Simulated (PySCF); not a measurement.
## Löwdin shares of the frontier orbitals

Species: cis-Zr(py)2F4, C10H10F4N2Zr (singlet state).
Structure used (PBE0-D3(BJ)/def2-SVP), in Å, numbered top down from 1:
```xyz
27
C10H10F4N2Zr angstrom
Zr    -1.760   -0.034   -1.582
N     -1.455    0.059    0.840
C     -1.398    1.239    1.470
C     -1.336    1.338    2.855
C     -1.334    0.169    3.611
C     -1.391   -1.057    2.952
C     -1.450   -1.068    1.563
H     -1.405    2.117    0.820
H     -1.293    2.321    3.327
H     -1.289    0.212    4.702
H     -1.394   -1.999    3.502
H     -1.496   -1.994    0.985
F     -1.612   -0.106   -3.497
N      0.682   -0.075   -1.531
C      1.337   -1.243   -1.533
C      2.723   -1.315   -1.609
C      3.453   -0.132   -1.683
C      2.768    1.081   -1.678
C      1.379    1.065   -1.603
H      0.707   -2.133   -1.471
H      3.216   -2.289   -1.612
H      4.544   -0.154   -1.746
H      3.297    2.033   -1.736
H      0.782    1.980   -1.596
F     -3.650   -0.009   -1.238
F     -1.362    1.875   -1.318
F     -1.417   -1.927   -1.172
```

Theory: PySCF 2.14.0, density-fitted response routines, TDDFT CAM-B3LYP/def2-SVPD, vertical, gas phase, core orbitals frozen in the response, def2 core potentials past Kr. Spin–orbit coupling is left out.

Frontier orbitals with the atoms that hold most of them (Löwdin shares over 4%, at most four atoms; ? is withheld):

```tsv
orbital	ε (eV)	atoms
HOMO-3	-10.50	N14 14%, C17 14%, C5 12%, N2 11%
HOMO-2	-10.28	N2 17%, N14 16%, C5 10%, C17 10%
HOMO-1	-9.58	?
HOMO	-9.51	C6 11%, C4 11%, C7 10%, C3 10%
LUMO	?	?
LUMO+1	-0.52	C17 12%, C5 12%, N14 11%, N2 11%
LUMO+2	-0.14	C18 10%, C16 9%, C6 9%, C4 9%
```

Problem. Which atoms hold the LUMO, and with what shares?

Solution. C5 (bonded to 2 C and H) 11%; C17 (bonded to 2 C and H) 11%; N2 (bonded to 2 C and Zr) 10%; N14 (bonded to 2 C and Zr) 10%. By element: carbon 23% or more, nitrogen 21%.

Problem. Which atoms hold the HOMO-1, and with what shares?

Solution. C15 (bonded to C, N and H) 10%; C19 (bonded to C, N and H) 10%; C18 (bonded to 2 C and H) 10%; C16 (bonded to 2 C and H) 10%.

Problem. What is the LUMO energy, and the HOMO–LUMO gap?

Solution. ε(LUMO) = -0.86 eV; the gap is 8.64 eV (0.3176 hartree).

Problem. The HOMO–LUMO gap is 8.64 eV. Where does the response calculation put the lowest singlet, and from which orbitals?

Solution. S1 is at 5.46 eV (f = 0.0001), 3.18 eV below the gap, made of HOMO→LUMO (51%), HOMO-1→LUMO+1 (32%). 

For S1 the Löwdin share of zirconium is at most 11% in HOMO and at most 11% in LUMO.

Next come S2 at 5.51 eV (f 0.101), HOMO-1→LUMO (47%), HOMO→LUMO+1 (34%); S3 at 5.88 eV (f 0.019), HOMO-4→LUMO (37%), HOMO-2→LUMO (29%), HOMO-5→LUMO+1 (27%); S4 at 5.97 eV (f 0.0052), HOMO-5→LUMO (40%), HOMO-4→LUMO+1 (30%), HOMO-2→LUMO+1 (17%); S5 at 6.40 eV (f 0.0053), HOMO→LUMO+2 (34%), HOMO-1→LUMO+3 (22%), HOMO-2→LUMO (18%).

On 2 threads of an AMD EPYC 9R45, shared host with 96 logical CPUs at a one-minute load of 4.0, this took 2.8 min wall, 6.3 min CPU (with the writing of density and orbital grids) and 4.5 GiB of memory at its peak.
